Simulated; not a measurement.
A set of 12 reactions (ligand exchange), with CCSD(T)/CBS values in kJ/mol:

```tsv
reaction	ΔE
`C=C[SiH2]O` + `[OH][GeH2][OH]` → `O[SiH2][O][GeH2][OH]` + `C=C`	-126.9
`[SiH3][BH][GeH2][Cl]` + `N=C[O][AlH2]` → `[AlH2][O]/C=N\[SiH3]` + `[BH2][GeH2][Cl]`	-53.1
`C=C[SiH2]O` + `OBF` → `O[SiH2]OBF` + `C=C`	-103.5
`Cl[SiH2]CI` + `S[SiH](Cl)Cl` → `Cl[SiH2]S[SiH](Cl)Cl` + `CI`	-62.8
`[SiH3][O][SnH3]` + `N=C=O` → `O=C=[N][SnH3]` + `O[SiH3]`	-12.0
`[BH2][GaH][GeH2][CH3]` + `C[SiH2]O` → `C[SiH2][O][GeH2][CH3]` + `[BH2][GaH2]`	-4.4
`C=[C](C)[GeH2][F]` + `[CH3][Zn][TeH]` → `[CH3][Zn][Te][GeH2][F]` + `C=CC`	-94.8
`C[SiH2][AlH][O][SiH3]` + `O[AsH2]` → `C[SiH2][AsH]O` + `[AlH2][O][SiH3]`	-26.4
`F[SiH2]CS` + `N[Si](O)(O)F` → `O[Si](O)(F)N[SiH2]F` + CH₃SH	-75.7
`Cl[SiH2][SeH]` + `[SH][GeH3]` → `Cl[SiH2][S][GeH3]` + H₂Se	-7.1
`C[Se][SiH2]S` + `[OH][AlH2]` → `[AlH2][O][SiH2]S` + `C[SeH]`	-50.0
`[CH3][Ge]([NH2])([F])[F]` + HCl → `[NH2][Ge]([F])([F])[Cl]` + CH₄	-64.1
```

Program: an electronic-structure code. Geometries: PBE0-D4/def2-TZVP. ΔE: electronic, gas phase. CBS: MP2 limit from def2 TZ/QZ plus the TZ coupled-cluster correction, frozen cores. This one scheme is used for every species. DFT in def2-TZVPP. def2 core potentials past Kr. For As, Ga, Ge, I, Se, Sn, Te outer-core shells are correlated without core-valence functions, which leaves a few kJ/mol of doubt a bond. Scalar relativity is left out up to krypton. One conformer a species, not always the lowest.

Give the mean, mean absolute and largest difference (level minus CCSD(T)/CBS, kJ/mol) for: r2SCAN-D4, PBE0-D4, ωB97M-V, PBE, r2SCAN, HF/def2-TZVPP, MP2/def2-TZVPP, SCS-MP2/def2-TZVPP, CCSD/def2-TZVPP, MP2/def2-QZVPP, SCS-MP2/def2-QZVPP, HF/CBS(def2), MP2/CBS(def2), CCSD/CBS(def2). (An estimate is asked.)

The calculation gave: 
| level | mean | mean absolute | largest |
| --- | --- | --- | --- |
| r2SCAN-D4 | -0.1 | 3.1 | -10.3 |
| PBE0-D4 | 3.2 | 6.0 | 9.8 |
| ωB97M-V | -1.9 | 2.5 | -5.7 |
| PBE | 7.5 | 8.6 | 17.4 |
| r2SCAN | 0.1 | 3.1 | -10.6 |
| HF/def2-TZVPP | -11.6 | 13.1 | -29.9 |
| MP2/def2-TZVPP | -2.9 | 3.5 | -10.7 |
| SCS-MP2/def2-TZVPP | -4.2 | 5.1 | -11.8 |
| CCSD/def2-TZVPP | -1.5 | 3.9 | -10.3 |
| MP2/def2-QZVPP | -2.9 | 3.3 | -11.1 |
| SCS-MP2/def2-QZVPP | -4.1 | 4.4 | -11.8 |
| HF/CBS(def2) | -12.4 | 14.1 | -32.9 |
| MP2/CBS(def2) | -2.4 | 3.4 | -10.9 |
| CCSD/CBS(def2) | -0.9 | 1.7 | -4.6 |

The largest T1 diagnostic in the set is 0.018, for `N=C=O` (customary mark 0.02).

CCSD(T)/CBS is a level of theory with its own doubt, and the functionals carry their triple-zeta basis error, so these figures describe this set and don't rank the functionals.

Wall times of runs on species here (2 to 15 atoms): PBE0-D4/def2-TZVPP single point (46 runs), 0.2 to 13 s each on 2 to 4 threads, plus one NVIDIA H100 GPU for 4 of the runs; wB97M-V/def2-TZVPP single point (46 runs), 0.8 to 38 s each on 2 to 4 threads, plus one NVIDIA H100 GPU for 4 of the runs; MP2/def2-QZVPP single point (34 runs), 4.2 to 83 s each on 2 to 4 threads, plus one NVIDIA H100 GPU for 5 of the runs; PBE0-D4/def2-TZVP vibrational analysis (36 runs), 1.5 s to 6.1 min each on 2 to 4 threads, plus one NVIDIA H100 GPU for 2 of the runs. They ran on various AMD EPYC, Arm Neoverse and Intel Xeon processors (where recorded). Some hosts and some GPUs were shared, and the program was a development build.
